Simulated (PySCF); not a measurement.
AlF2, SMILES [F][Al+][F], charge +1. Atoms are numbered in the order given.

```xyz
3

Al     0.0000     0.0000     0.0000
F      0.0000     0.0000    -1.5918
F      0.0000     0.0000     1.5918
```
Charge +1, spin multiplicity 1.

Geometry optimised at B3LYP-D3(BJ)/def2-TZVP. The spin state was assumed, not searched. The isomer is the one that the SMILES or the coordinates give; other isomers of the formula were not compared.

All values below come from PBE0/def2-TZVPD run with PySCF.

Mulliken values depend strongly on the basis, most of all with diffuse functions as here. Atomic charges (e):

```tsv
atom	meta-Löwdin	Mulliken	IAO
Al1	(withheld)	0.90	1.98
F2	(withheld)	0.05	-0.49
F3	(withheld)	0.05	-0.49
```

Problem. Complete the blanks. (An estimate is asked for; the answer gives what the named calculation found.)

Solution. 
- Al1, meta-Löwdin: 1.90
- F2, meta-Löwdin: -0.45
- F3, meta-Löwdin: -0.45
